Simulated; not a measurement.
Question: The mean radii <r> (bohr) of the occupied orbitals of an atom or ion are listed with their occupations. All-electron calculation, Dirac Kohn-Sham, PBE, spin-unpolarised, spherical densities, point nucleus. Program: a radial shooting solver on a logarithmic mesh with Libxc functionals.

| orbital | occ. | <r> |
|---|---|---|
| 1s1/2 | 2 | 0.01386 |
| 2s1/2 | 2 | 0.05744 |
| 2p1/2 | 2 | 0.04660 |
| 2p3/2 | 4 | 0.05670 |
| 3s1/2 | 2 | 0.1495 |
| 3p1/2 | 2 | 0.1406 |
| 3p3/2 | 4 | 0.1588 |
| 3d3/2 | 4 | 0.1370 |
| 3d5/2 | 6 | 0.1424 |
| 4s1/2 | 2 | 0.3256 |
| 4p1/2 | 2 | 0.3242 |
| 4p3/2 | 4 | 0.3605 |
| 4d3/2 | 4 | 0.3579 |
| 4d5/2 | 6 | 0.3688 |
| 4f5/2 | 6 | 0.3597 |
| 4f7/2 | 8 | 0.3651 |
| 5s1/2 | 2 | 0.6827 |
| 5p1/2 | 2 | 0.7118 |
| 5p3/2 | 4 | 0.7910 |
| 5d3/2 | 4 | 0.8917 |
| 5d5/2 | 6 | 0.9202 |
| 6s1/2 | 2 | 1.513 |
| 6p1/2 | 2 | 1.693 |
| 6p3/2 | 4 | 1.919 |
| 5f5/2 | 2 | 1.532 |
| 6d3/2 | 1 | 2.759 |

Name the element and its charge. Open shells, if any, fill j = l - 1/2 first.

Answer: Z = 91, protactinium, charge +2: Pa2+ in [Rn] 5f2 6d1. The 1s radius gives Z: for a bare nucleus <r> = (2 gamma + 1)/(2Z) with gamma = sqrt(1 - (Z/c)^2), 0.01371 bohr for Z = 91, and screening makes it slightly larger (0.01386 here). The occupations add up to 89, and the charge is Z minus that.

Timing: the calculation behind this took 0.3 s on one thread (processor not recorded).
